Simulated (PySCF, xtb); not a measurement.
Al2(mu-H)2(Me)4 (C4H14Al2), SMILES [CH3][AlH][CH3].[CH3][AlH][CH3] (of the two monomers; the molecule is their bridged dimer), neutral, multiplicity 1.

Harmonic wavenumbers (cm⁻¹) from GFN2-xTB (xtb 6.7.1) at its own minimum, in rising order: 33, 44, 55, 64, 80, 85, 87, 94, 98, 117, 151, 251, 402, 414, 454, 456, 457, 493, 504, 554, 575, 580, 600, 660, 699, 779, 857, 920, 962, 1090, 1293, 1295, 1300, 1301, 1444, 1445, 1449, 1450, 1452, 1453, 1454, 1454, 2878, 2879, 2910, 2911, 2913, 2915, 2924, 2924, 2926, 2927, 2935, 2937.

Q: What does B3LYP-D3(BJ)/def2-SVP run with PySCF give at its own minimum? (The exact figures need the calculation; the answer reports its results.)

A: 56, 78, 91, 94, 98, 101, 130, 158, 159, 161, 173, 330, 538, 562, 574, 588, 610, 625, 645, 687, 701, 705, 722, 753, 766, 876, 1216, 1218, 1222, 1222, 1273, 1374, 1425, 1425, 1428, 1428, 1430, 1433, 1437, 1438, 1470, 1522, 3015, 3015, 3016, 3016, 3097, 3097, 3098, 3098, 3107, 3107, 3108, 3109. Paired by order, the mean absolute difference is 105 cm⁻¹ and the zero-point energies are 92.0 and 99.8 kcal/mol.
